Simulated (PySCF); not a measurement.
Ionisation energy of U⁷¹⁺ by level of theory

U⁷¹⁺ [Ar] 3d3 (4F) → U⁷²⁺ [Ar] 3d2 (3F), as a difference of total energies. All numbers are calculated (PySCF 2.14, scalar relativity by spin-free X2C-1e, in an even-tempered Gaussian basis (17 s from 23 bohr⁻², ratio 2.5; 13 p from 30 bohr⁻², ratio 2.5; 7 d from 30 bohr⁻², ratio 2.5; 4 f from 110 bohr⁻², ratio 2.7; 3 g from 160 bohr⁻², ratio 2.7)). Correlated levels: outer shells: [Ne] frozen; virtual orbitals above 40 to 60 times the deepest correlated orbital energy dropped. The calculations carry no spin-orbit coupling.

```csv
method,ionisation energy (eV)
UHF,8727.9
LDA,8725.0
PBE,8725.7
PBE0,8726.7
r2SCAN,8729.0
M06-L,8731.5
TPSSh,8723.8
MP2 (outer shells),8727.9
SCS-MP2 (outer shells),8727.6
```

Spin-orbit coupling is strong in these open shells (close to jj coupling). The scalar numbers leave it out and a first-order estimate fails, so it can dominate the gap to the real levels.

Breit and QED terms and the two-electron picture change are absent.

For comparison: 8830 ± 60 eV (theoretical estimate listed by NIST; NIST Atomic Spectra Database, ionization energies).
